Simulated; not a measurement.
Ideal-gas functions of CH4BFN2 (`N=C(N)BF`) at 500 K and 1 bar, from a frequency run at PBE0-D4/def2-TZVP.

Molar mass 73.87 g/mol, point group C1 (symmetry number 1), electronic degeneracy 1, moments of inertia 51.003, 131.251, 182.059 u Å². Harmonic wavenumbers (cm⁻¹, unscaled): 88, 198, 269, 414, 443, 544, 590, 861, 864, 903, 1098, 1117, 1177, 1330, 1478, 1625, 1677, 2634, 3518, 3611, 3748.

Use S(trans) = R[1.5 ln M + 2.5 ln T − 1.1517]; rotational temperatures θ = 24.2544 K / I; S(rot) = R[ln(√π/σ · √(T³/θAθBθC)) + 1.5]; for each mode x = 1.438777 ν̃/T, S = R[x/(eˣ − 1) − ln(1 − e⁻ˣ)] and H = RT x/(eˣ − 1); 1 cm⁻¹ = 0.0119627 kJ/mol; R = 8.31446 J/(mol·K).

Task: By hand: the entropy, in J/(mol·K).

Result: Translation 173.3. Rotation: θ = 0.4755, 0.1848, 0.1332 K, giving 113.2. Vibration, mode by mode: 19.76, 13.10, 10.65, 7.33, 6.84, 5.39, 4.85, 2.62, 2.60, 2.38, 1.53, 1.46, 1.27, 0.89, 0.63, 0.44, 0.39, 0.04, 0.00, 0.00, 0.00, in all 82.2. Electronic 0.0. Sum 368.7 J/(mol·K).

Task: By hand: H − E and G − E in kJ/mol, counted from the electronic energy.

Result: Zero-point energy ½ × 28187 × 0.0119627 = 168.6; thermal vibration 22.4; translation, rotation and pV give 4 RT = 16.6. H − E = 207.6 kJ/mol, and G − E = 207.6 − 500 × 368.7/1000 = 23.2 kJ/mol.

Vibration gives 22 % of the entropy, 19.8 J/(mol·K) of it from the mode under 150 cm⁻¹: soft modes count most, and the harmonic formula is weakest for them. The sum counts one conformer and one mirror image; others add a mixing term.

Wall times of runs on this molecule (9 atoms): PBE0-D4/def2-TZVP relaxation, 32 s; PBE0-D4/def2-TZVP vibrational analysis, 2 min. They ran on 2 threads of AMD EPYC 7B13. The hosts were shared, and the program was a development build.
